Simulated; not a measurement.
`BB[SiH2]C` + `OB(Cl)Cl` → `COB(Cl)Cl` + `BB[SiH3]`  (substitution at a C–Si bond)

Program: an electronic-structure code. Geometries: PBE0-D4/def2-TZVP. ΔE: electronic, gas phase. CBS: MP2 limit from def2 TZ/QZ plus the TZ coupled-cluster correction, frozen cores. This one scheme is used for every species. One conformer a species, not always the lowest.

`BB[SiH2]C`:

Cartesian coordinates in Å:
```
B -1.198 -0.203 2.154
B -1.022 -0.631 0.617
Si 0.798 -0.224 -0.183
C 0.652 0.664 -1.832
H -0.856 -0.903 3.068
H -1.570 0.902 2.447
H -1.800 -1.155 -0.126
H 1.448 -1.558 -0.364
H 1.678 0.564 0.727
H 0.060 0.076 -2.535
H 1.641 0.831 -2.265
H 0.169 1.636 -1.709
```

`OB(Cl)Cl`:

```xyz
5

O     0.193   -0.870   -0.633
B    -0.180    0.072    0.245
Cl   -1.371   -0.331    1.455
Cl    0.507    1.693    0.197
H     0.852   -0.564   -1.264
```

`COB(Cl)Cl`:

```xyz
8

C     1.122    0.197    0.201
O     0.086   -0.259   -0.652
B    -1.213   -0.273   -0.365
Cl   -2.317   -0.900   -1.572
Cl   -1.870    0.308    1.165
H     1.777    0.841   -0.386
H     0.726    0.749    1.055
H     1.689   -0.665    0.554
```

`BB[SiH3]`:

Cartesian coordinates in Å:
```
B 0.654 0.619 1.481
B -0.539 0.557 0.405
Si -0.241 -0.653 -1.193
H 0.732 -0.169 2.384
H 1.572 1.384 1.365
H -1.588 1.132 0.416
H -1.328 -1.672 -1.226
H -0.325 0.170 -2.432
H 1.063 -1.368 -1.200
```

```json
{"species": "`BB[SiH2]C`", "HF/def2-TZVPP energy (Eh)": "-380.81684"}
{"species": "`OB(Cl)Cl`", "HF/def2-TZVPP energy (Eh)": "-1019.34284"}
{"species": "`COB(Cl)Cl`", "HF/def2-TZVPP energy (Eh)": "-1058.37506"}
{"species": "`BB[SiH3]`", "HF/def2-TZVPP energy (Eh)": "-341.75564"}
```

Question: Work out ΔE.

Answer: ΔE = (-1058.37506) + (-341.75564) − (-380.81684) − (-1019.34284) = 0.02898 Eh = +18.2 kcal/mol. CCSD(T)/CBS gives +21.3 kcal/mol.

Largest T1 diagnostic among the species: 0.015.

At CCSD(T), def2-SVP lies −4.0 kcal/mol from the extrapolated value and def2-TZVPP −0.6 kcal/mol. In def2-TZVPP, CCSD(T) changes the Hartree–Fock value by +2.5 kcal/mol (the triples alone add +0.1 kcal/mol) and MP2 changes it by +4.1 kcal/mol.

Wall times of runs on species here (5 to 12 atoms): CCSD(T)/def2-SVP single point (4 runs), 0.91 to 4.8 s each on 2 threads; PBE0-D4/def2-TZVPP single point (4 runs), 1.6 to 4.5 s each on 2 threads; PBE0-D4/def2-TZVP relaxation (4 runs), 15 s to 1.8 min each on 2 threads; CCSD(T)/def2-TZVPP single point (4 runs), 4.5 s to 10 min each on 2 threads, plus one NVIDIA H100 GPU for one of the runs; PBE0-D4/def2-TZVP vibrational analysis (4 runs), 47 s to 3.5 min each on 2 threads. They ran on various AMD EPYC, Arm Neoverse and Intel Xeon processors (where recorded). Some hosts and some GPUs were shared, so the times are rough. The program was a development build.
